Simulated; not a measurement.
Reactions of `O[SiH2]S[SiH3]`.

Program: an electronic-structure code. Geometries: PBE0-D4/def2-TZVP. ΔE: electronic, gas phase. CBS: MP2 limit from def2 TZ/QZ plus the TZ coupled-cluster correction, frozen cores. This one scheme is used for every species, atoms too. DFT in def2-TZVPP. No spin–orbit coupling; open shells (•) take unrestricted orbitals. Bonds to Ge, Se are less sure, by a few kJ/mol each and by 10 to 20 or more in all where they break to atoms, as the def2 sets lack core-valence functions. Scalar relativity is left out up to krypton. Each species was taken in one conformer, which may not be the lowest.

```csv
reaction,ωB97X-V (kcal/mol),HF/CBS(def2) (kcal/mol),ωB97M-V (kcal/mol)
`O[SiH2]S[SiH3]` + `[NH2][AlH][SeH]` → `[SiH3][NH][AlH][SeH]` + `O[SiH2]S`,1.8,-0.4,1.7
`O[SiH2]S[SiH3]` → H• + `O[SiH2]S[SiH2]`•,95.5,76.2,95.7
`O[SiH2]S[SiH3]` + NH₃ → `N[SiH2]S[SiH3]` + H₂O,11.0,12.1,10.9
`O[SiH2]S[SiH3]` + `F[C](F)F`• → `O[SiH2]S[SiH2]`• + trifluoromethane,-16.1,-12.6,-17.6
`O[SiH2]S[SiH3]` + `B[O][GeH3]` → `BO[SiH2]S[SiH3]` + `[OH][GeH3]`,2.9,2.7,2.9
`O[SiH2]S[SiH3]` + `O[Si](O)(O)S` → `O[SiH2]S[Si](O)(O)O` + `[SiH3]S`,-1.4,1.2,-1.7
`O[SiH2]S[SiH3]` + H₂S → `[SiH3]S[SiH2]S` + H₂O,10.0,14.6,9.8
`O[SiH2]S[SiH3]` + `S[SiH](Cl)Cl` → `O[SiH2]S[SiH](Cl)Cl` + `[SiH3]S`,-0.9,0.4,-1.2
`O[SiH2]S[SiH3]` + `[OH][Al]([OH])[OH]` → `[OH][Al]([OH])[O][SiH3]` + `O[SiH2]S`,-11.1,-17.8,-10.8
`O[SiH2]S[SiH3]` + HCl → `[SiH3]S[SiH2]Cl` + H₂O,0.3,2.2,0.1
```

Give the CCSD(T)/CBS values in the same order. (Estimate.)

The program gave: 1.6, 95.9, 10.3, -18.5, 2.7, -1.1, 8.6, -1.1, -10.8, -0.6 kcal/mol.

Largest T1 diagnostic: 0.015, for `O[SiH2]S[SiH2]`•.

Wall-clock times of runs on species here (2 to 13 atoms): PBE0-D4/def2-TZVPP single point (24 runs), 0.2 to 6 s each on 2 to 4 threads, plus one NVIDIA H100 GPU for 2 of the runs; PBE0-D4/def2-TZVP vibrational analysis (15 runs), 0.8 s to 3.1 min each on 2 to 4 threads. They ran on various AMD EPYC, Arm Neoverse and Intel Xeon processors (where recorded). Some hosts and some GPUs were shared, and the program was a development build.
